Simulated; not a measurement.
cis-[Co(py)2(ox)2]2- (C₁₄H₁₀CoN₂O₈²⁻): single points at one geometry.

```yaml
crystal:
  periodic: [false, false, false]
  atoms:
    - {symbol: Co, position_ang: [-0.655272, -0.012428, -0.661047]}
    - {symbol: N, position_ang: [-0.701449, -0.085197, 1.274606]}
    - {symbol: C, position_ang: [-0.228579, 0.955642, 2.025908]}
    - {symbol: C, position_ang: [-0.501401, 1.077777, 3.385754]}
    - {symbol: C, position_ang: [-1.301754, 0.110263, 4.037383]}
    - {symbol: C, position_ang: [-1.802729, -0.954242, 3.241689]}
    - {symbol: C, position_ang: [-1.491437, -1.015442, 1.887501]}
    - {symbol: H, position_ang: [0.365037, 1.696826, 1.471449]}
    - {symbol: H, position_ang: [-0.083503, 1.935557, 3.938175]}
    - {symbol: H, position_ang: [-1.544267, 0.191565, 5.108460]}
    - {symbol: H, position_ang: [-2.433284, -1.744700, 3.680107]}
    - {symbol: H, position_ang: [-1.840396, -1.821282, 1.225022]}
    - {symbol: N, position_ang: [1.278970, 0.096085, -0.692120]}
    - {symbol: C, position_ang: [2.045453, -0.921257, -0.193189]}
    - {symbol: C, position_ang: [3.409748, -1.022649, -0.451936]}
    - {symbol: C, position_ang: [4.050203, -0.058130, -1.264823]}
    - {symbol: C, position_ang: [3.239144, 0.981497, -1.792681]}
    - {symbol: C, position_ang: [1.881308, 1.022812, -1.494264]}
    - {symbol: H, position_ang: [1.499736, -1.661566, 0.409549]}
    - {symbol: H, position_ang: [3.974446, -1.861796, -0.013137]}
    - {symbol: H, position_ang: [5.124753, -0.123617, -1.496520]}
    - {symbol: H, position_ang: [3.668247, 1.768170, -2.434281]}
    - {symbol: H, position_ang: [1.206941, 1.809241, -1.864109]}
    - {symbol: O, position_ang: [-2.585027, 0.000114, -0.668507]}
    - {symbol: C, position_ang: [-3.092479, 1.201391, -0.734359]}
    - {symbol: O, position_ang: [-4.298031, 1.461119, -0.770667]}
    - {symbol: C, position_ang: [-2.018331, 2.341464, -0.744071]}
    - {symbol: O, position_ang: [-2.328091, 3.532706, -0.804889]}
    - {symbol: O, position_ang: [-0.785301, 1.901758, -0.661035]}
    - {symbol: O, position_ang: [-0.618190, -1.928377, -0.754807]}
    - {symbol: C, position_ang: [-0.682074, -2.392633, -1.979948]}
    - {symbol: O, position_ang: [-0.717769, -3.590418, -2.267605]}
    - {symbol: C, position_ang: [-0.684188, -1.272964, -3.075361]}
    - {symbol: O, position_ang: [-0.705017, -1.555926, -4.276039]}
    - {symbol: O, position_ang: [-0.645418, -0.061343, -2.590213]}
basis:
  gaussian: {orbitals: def2-TZVP, fitting: {mean_field: def2-universal-jkfit}, initial_orbitals: start.molden}
total_charge: -2
magnetization: {spin_polarized: true, initial_magnetization: 1}
hamiltonian: {xc: r2scan, dispersion: d4}
scf: {omitted_lower_state_checks: [starts]}
output: {orbitals: {seedname: orbitals}}
```

The file start.molden holds the orbitals of an earlier run on this structure, at another level or in another basis.

```sh
$ dft run in.yaml --threads 2 --pin off --events-out ev --progress --plain --max-ram 32768MiB --backend cuda --devices 0, --max-vram 18GiB
```

It prints (some lines left out):

```
Functional definition: r2SCAN
2264 factors; integrals over basis functions are off by at most 8.8e-1 eV
mean field evaluation 1: about -71665.5119 eV, gradient 8.1e0 eV
mean field evaluation 2: about -71665.8162 eV, gradient 4.1e-1 eV
mean field evaluation 4: about -71665.8499 eV, gradient 5.9e-2 eV
mean field evaluation 8: about -71665.8500 eV, gradient 1.5e-5 eV
mean field -71665.84999089 eV, -2633.6714103074 hartree, gradient 1.8e-5 eV, S^2 0.781730; 0 other end points of the search recorded, 0 dependent functions left out
reference -71665.85001528 eV, -2633.6714112038 hartree; 101, 100 occupied and 748, 749 virtual orbitals, 2264 factors
Total energy: -71666.35241029 eV, -2633.6898738797 hartree
Checks for a lower state left out: starts
```

It took 22 s on 2 threads of AMD EPYC 7R13 on a shared host and a share (18 GiB) of an NVIDIA H100 80GB HBM3, peak host memory 1.5 GiB.

As the first input, with `hamiltonian: {xc: pbe, dispersion: d4}` (abridged; 15 s):

```
Functional definition: PBE
mean field -71639.20765593 eV, -2632.6923225566 hartree, gradient 1.2e-5 eV, S^2 0.758284
Total energy: -71640.82972541 eV, -2632.7519325105 hartree
Checks for a lower state left out: starts
```

The first input with `gaussian: {orbitals: 6-31G}`, `hamiltonian: {xc: hf}` (abridged; 8.5 s):

```
Functional definition: HF
mean field evaluation 16: about -71416.6013 eV, gradient 6.3e-2 eV
mean field evaluation 32: about -71417.2395 eV, gradient 2.8e-5 eV
mean field -71417.23950207 eV, -2624.5351433576 hartree, gradient 7.4e-6 eV, S^2 2.635436
Total energy: -71417.23950207 eV, -2624.5351433576 hartree
Checks for a lower state left out: starts
```

The first input with `gaussian: {orbitals: 6-31G}`, `hamiltonian: {xc: {name: B3LYP}, dispersion: d4}` (abridged; 11 s):

```
Functional definition: B3LYP
mean field evaluation 16: about -71653.7995 eV, gradient 1.6e0 eV
mean field evaluation 32: about -71653.8187 eV, gradient 6.7e-3 eV
mean field evaluation 64: about -71653.8187 eV, gradient 4.1e-5 eV
mean field -71653.81866523 eV, -2633.2292672444 hartree, gradient 6.3e-6 eV, S^2 0.769373
Total energy: -71656.35234795 eV, -2633.3223783670 hartree
Checks for a lower state left out: starts
```

As the first input, with `gaussian: {orbitals: def2-SVP, initial_orbitals: start.molden}`, `correlation: {method: mp2}` and without the key `hamiltonian` (abridged; 28 s):

```
Functional definition: HF
mean field evaluation 16: about -71404.5214 eV, gradient 3.2e-2 eV
mean field evaluation 32: about -71404.5323 eV, gradient 2.4e-6 eV
mean field -71404.53234480 eV, -2624.0681639411 hartree, gradient 2.6e-6 eV, S^2 2.278289
29 core orbitals not correlated: weight in the atoms' cores, before any rotation towards them, 1.000 or more for the frozen orbitals, at most 0.000 for the correlated occupied ones
second order -105.81285092 eV of doubles, -0.00000000 eV of singles
Total energy: -71510.34519572 eV, -2627.9567144899 hartree
Checks for a lower state left out: starts
```

Geometry: PBE-D4/def2-SVP.

The 6-31G sets use Cartesian d functions. B3LYP takes the VWN-RPA correlation. Correlated methods freeze 29 core orbitals; core or outer-core shells of Co are correlated, in sets that lack core-valence functions. Single mean-field runs in def2-TZVP are fitted with def2-universal-jkfit. A multiply charged anion in the gas phase is held together partly by the finite basis. At r2SCAN-D4/def2-TZVP, PBE-D4/def2-TZVP, B3LYP-D4/6-31G, MP2/def2-SVP the highest occupied level of the charge -2 doublet lies above zero (up to 3.31 eV). The electron is either unbound and held by the finite basis, or the level is raised by self-interaction error. At HF/6-31G, MP2/def2-SVP the charge -2 doublet is spin-contaminated (final ⟨S²⟩ up to 2.64, 0.75 for a pure state). The name describes the quartet; other states may take another shape. The order of the spin states hangs on the level: the quartet lies 0.82 eV below the doublet at PBE0-D4/def2-TZVP, but 0.18 eV above it at r2SCAN-D4/def2-TZVP.
